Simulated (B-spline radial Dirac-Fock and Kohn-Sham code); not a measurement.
## Binding energies of Bk⁶⁺

System: the Bk⁶⁺ ion, 1s2 2s2 2p6 3s2 3p6 3d10 4s2 4p6 4d10 4f14 5s2 5p6 5d10 5f5 6s2 6p6; nuclear rms radius 5.8153 fm (A = 247).

The computed values come from a B-spline atomic structure program: multi-electron Dirac-Fock with separately optimised hole states, Breit and Lamb-shift corrections added in first order. Correlation energy is missing from these numbers. Energies are counted from the vacuum level.

All terms are in eV, carry their sign (relaxation lowers the binding energy) and add up to the binding energy; ⟨r⟩ is the mean radius of the orbital in the initial state.

```
  subshell  −ε (Koopmans)  relaxation    Gaunt  retardation  self-energy  vacuum polarisation  binding energy  ⟨r⟩ (bohr)
    K (1s)       132640.2     -107.72  -640.84        62.38      -424.87               115.01        131644.1       0.013
   L1 (2s)        25553.3      -63.56   -80.19         6.37       -72.10                19.00         25362.8       0.052
L2 (2p1/2)        24664.3      -69.83  -134.55        12.23        -8.29                 2.71         24466.5       0.042
L3 (2p3/2)        19663.1      -62.58   -82.71        20.32        -6.70                -0.55         19530.9       0.053
   M1 (3s)         6714.6      -35.36   -16.23         1.32       -16.94                 4.49          6651.8       0.136
M2 (3p1/2)         6309.2      -37.12   -27.06         1.97        -2.39                 0.71          6245.3       0.127
M3 (3p3/2)         5129.9      -33.14   -16.10         4.18        -1.81                -0.17          5082.9       0.147
M4 (3d3/2)         4499.9      -37.07   -12.01         1.20         1.04                -0.20          4452.8       0.126
M5 (3d5/2)         4269.9      -35.80    -8.46         1.31         0.47                -0.18          4227.2       0.132
   N1 (4s)         1875.1      -15.87    -3.82         0.31        -4.59                 1.23          1852.4       0.293
N2 (4p1/2)         1688.1      -16.11    -6.48         0.44        -0.55                 0.18          1665.6       0.291
N3 (4p3/2)         1368.6      -14.06    -3.45         1.02        -0.40                -0.06          1351.6       0.327
N4 (4d3/2)         1072.6      -14.46    -2.02         0.16         0.33                -0.06          1056.6       0.322
N5 (4d5/2)         1014.6      -13.88    -1.16         0.20         0.18                -0.06           999.9       0.333
N6 (4f5/2)          624.4      -14.95     0.03        -0.11         0.30                -0.05           609.6       0.318
N7 (4f7/2)          608.8      -14.63     0.43        -0.11         0.24                -0.05           594.7       0.323
   O1 (5s)          508.0       -5.76    -0.85         0.06        -1.18                 0.32           500.6       0.604
O2 (5p1/2)          429.7       -5.51    -1.44         0.08        -0.10                 0.04           422.8       0.624
O3 (5p3/2)          349.3       -4.53    -0.67         0.23        -0.06                -0.02           344.2       0.699
O4 (5d3/2)          230.7       -3.93    -0.24         0.01         0.10                -0.02           226.7       0.767
O5 (5d5/2)          218.3       -3.67    -0.07         0.02         0.07                -0.02           214.6       0.792
 O6,7 (5f)          91.28       -2.11     0.17        -0.03         0.06                -0.01           89.35       1.042
   P1 (6s)          142.2       -0.94    -0.18         0.01        -0.27                 0.07           140.9       1.276
P2 (6p1/2)          114.2       -0.85    -0.28         0.01        -0.02                 0.01           113.1       1.372
P3 (6p3/2)          97.11       -0.57    -0.12         0.04         0.00                -0.01           96.45       1.545
```

For the deepest level, K (1s), the Breit terms make up -0.439 % of the binding energy, QED -0.235 % and orbital relaxation -0.082 %.

Spin-orbit splittings: 2p 4935.7 eV, 3p 1162.4 eV, 3d 225.6 eV, 4p 314.0 eV, 4d 56.62 eV, 4f 14.90 eV, 5p 78.58 eV, 5d 12.04 eV.

Going to the tabulated ground configuration of the next ion removes an electron from O6,7 (5f), computed at 89.35 eV. NIST lists 90 ± 2 eV as the ionisation energy of this species (theoretical), +0.65 eV from the computed value, within the stated uncertainty.
